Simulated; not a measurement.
Rf, 104 electrons, occupied as [Rn] 5f14 6d2 7s1.5 7p0.5 (fractional occupations, a model configuration).

Calculated with a radial shooting solver on a logarithmic mesh with Libxc functionals: scalar-relativistic Kohn-Sham, PBE, spin-polarised, spherical densities, point nucleus; open shells are filled with parallel spins first (spin-orbit coupling, left out, can overturn this in heavy ions).

Energy parts (hartree):
total: -38524.7379
kinetic: 48611.0046
electron-nucleus: -100575.6323
Hartree: 14033.3518
exchange-correlation: -593.4620

Orbitals (lengths in bohr, moments of r in powers of bohr; <r^-3> diverges for s and p1/2; r(90%) holds 90 % of the orbital's charge):
orbital  occ.  eigenvalue (hartree)      <r>  <r^-3>  r(90%)
1s up       1             -5818.066  0.01119       -  0.0211
1s down     1             -5818.066  0.01119       -  0.0211
2s up       1             -1143.305  0.04696       -  0.0739
2s down     1             -1143.304  0.04696       -  0.0739
2p up       3             -897.0193  0.04577   81830  0.0752
2p down     3             -897.0183  0.04577   81830  0.0752
3s up       1             -299.5305   0.1218       -   0.180
3s down     1             -299.5303   0.1218       -   0.180
3p up       3             -233.0978   0.1295   20860   0.194
3p down     3             -233.0977   0.1295   20860   0.194
3d up       5             -187.0226   0.1187    2028   0.184
3d down     5             -187.0221   0.1187    2028   0.184
4s up       1             -81.65354   0.2609       -   0.373
4s down     1             -81.65278   0.2609       -   0.373
4p up       3             -60.12252   0.2876    5845   0.414
4p down     3             -60.12179   0.2876    5845   0.414
4d up       5             -42.55955   0.2969   529.7   0.437
4d down     5             -42.55868   0.2969   529.7   0.437
4f up       7             -25.26501   0.2851   123.3   0.436
4f down     7             -25.26426   0.2851   123.3   0.436
5s up       1             -19.36317   0.5242       -   0.738
5s down     1             -19.36152   0.5242       -   0.738
5p up       3             -12.38779   0.5998    1561   0.851
5p down     3             -12.38654   0.5998    1560   0.851
5d up       5              -6.25263   0.6882   120.3   0.997
5d down     5              -6.25136   0.6881   120.3   0.997
6s up       1              -2.88544    1.140       -    1.62
6s down     1              -2.87342    1.136       -    1.61
6p up       3              -1.26589    1.465   237.7    2.12
6p down     3              -1.23847    1.454   242.6    2.10
5f up       7              -0.67086   0.9449   16.27    1.49
5f down     7              -0.66366   0.9385   16.40    1.47
7s up       1              -0.25673    3.198       -    4.69
7s down   0.5              -0.20317    3.261       -    4.83
6d up       2              -0.12109    2.726   5.918    4.39
6d down     0              -0.07114    2.783   6.029    4.57
7p up     0.5              -0.06862    5.087   13.95    7.75

The highest occupied level is 7p up at -1.867 eV. The configuration is held as typed, so some empty levels lie below it. Summed over all electrons, <r^2> = 94.79 bohr^2, which gives a Langevin (diamagnetic) susceptibility term of -75.1 x 10^-6 cm^3/mol. The density falls to 0.001 e/bohr^3 at r = 5.06 bohr.

Cost: the run behind this needed 0.4 s on one thread (processor not recorded).
